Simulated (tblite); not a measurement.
Compound: C4H4FOSi (doublet state).
Numbering: `[O:1]=[C:2]1[CH:3]=[C:4]([SiH:5][F:6])[CH2:7]1` (hydrogens: H8 on C3; H9 on Si5; H10, H11 on C7)

The geometry is computed with GFN2-xTB (gas phase). This method treats the open shell by occupation alone, without spin polarisation.

(1) List the bond lengths, angles and torsions at this level.

## Answers

(1) 
| bond | length (pm) |
| --- | --- |
| O1=C2 | 120.9 |
| C2–C3 | 144.0 |
| C3=C4 | 139.1 |
| C4–Si5 | 179.2 |
| Si5–F6 | 160.9 |
| C4–C7 | 153.1 |
| C2–C7 | 154.8 |
| C3–H8 | 107.4 |
| Si5–H9 | 143.6 |
| C7–H10, C7–H11 | 108.8 |

Bonds in one row agree within 1 pm and their mean is given. A selection of angles:
| angle | degrees |
| --- | --- |
| O1–C2–C3 | 137.1 |
| O1–C2–C7 | 132.7 |
| C3–C2–C7 | 90.1 |
| C2–C3–C4 | 93.3 |
| C2–C3–H8 | 133.8 |
| C4–C3–H8 | 132.9 |
| C3–C4–Si5 | 135.7 |
| C3–C4–C7 | 92.7 |
| Si5–C4–C7 | 131.6 |
| C4–Si5–F6 | 118.4 |
| C4–Si5–H9 | 135.5 |
| F6–Si5–H9 | 106.1 |
| C4–C7–H10 | 115.9 |
| C2–C7–C4 | 83.9 |
| C2–C7–H10 | 115.0 |
| H10–C7–H11 | 109.5 |

Dihedral angles: O1–C2–C3–C4 180° (antiperiplanar); C2–C3–C4–Si5 180° (antiperiplanar); C3–C4–Si5–F6 179° (antiperiplanar); C3–C4–C7–C2 0° (synperiplanar); O1–C2–C7–C4 180° (antiperiplanar).

C4 (carbon bonded to 2 C and Si) is planar (angles 135.7°, 131.6° and 92.7°, sum 360.0°, 0.00 Å off the plane of its three neighbours). C2 (carbon bonded to 2 C and O) is planar (angles 137.1°, 132.7° and 90.1°, sum 360.0°, 0.00 Å off the plane of its three neighbours). The 7 heavy atoms lie in one plane (0.006 Å rms). Si5 (silicon bonded to C, F and H) is planar (angles 135.5°, 118.4° and 106.1°, sum 360.0°, 0.00 Å off the plane of its three neighbours). C3 (carbon bonded to 2 C and H) is planar (angles 133.8°, 132.9° and 93.3°, sum 360.0°, 0.00 Å off the plane of its three neighbours). The 4 C–C bonds span 1.391 Å (C3=C4, drawn double) to 1.548 Å (C2–C7, drawn single), a spread of 0.157 Å. The 4-membered ring C2–C3–C4–C7 has internal angles of 83.9° to 93.3° (sum 360°, against 360° for a flat polygon); it is planar, 0.00 Å rms from its mean plane, widest ring torsion 0°.

Point group: Cs (every atom within 0.08 Å of its image). Its GFN2-xTB frequencies are all real (lowest 79 cm⁻¹).

One conformer stands for the species.

Wall times with 11 atoms in the input: GFN2-xTB harmonic vibrations run, 0.3 s; GFN2-xTB geometry optimisation, 0.31 s. They ran on one thread of Arm Neoverse V1. This isn't a like-for-like benchmark. The hosts were shared with other jobs.
